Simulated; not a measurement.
The numbers below are computed, except where a source is named.
Correlation energies from several functionals, in hartree. Species: Cn [Rn] 5f14 6d10 7s2; Re2+ [Xe] 4f14 5d5; Xe3+ [Kr] 4d10 5s2 5p3. Code: a radial shooting solver on a logarithmic mesh with Libxc functionals. Model: non-relativistic Kohn-Sham, LDA (Slater exchange, Perdew-Wang correlation), spin-polarised, spherical densities, point nucleus. Every spin shell is full or empty, so the densities are truly spherical. Functionals are evaluated on that one density, not self-consistently.

| functional | Cn | Re2+ | Xe3+ |
|---|---|---|---|
| PW92 | -12.205 | -7.5881 | -5.0069 |
| PZ | -12.223 | -7.5875 | -5.0037 |
| P86 | -8.2934 | -4.9778 | -3.1610 |
| PW91 | -7.9240 | -4.7628 | -3.0152 |
| AM05 | -11.581 | -7.1465 | -4.6731 |
| TPSS | -7.4146 | -4.4283 | -2.7861 |
| revTPSS | -7.4666 | -4.4646 | -2.8172 |
| SCAN | -7.4783 | -4.4761 | -2.7845 |
| r2SCAN | -7.4781 | -4.4901 | -2.8023 |
| B95 | -9.2866 | -5.4946 | -3.4286 |

Timing: 3 timed runs behind this took 0.16 to 0.26 s of wall time each, on one thread (processor not recorded).
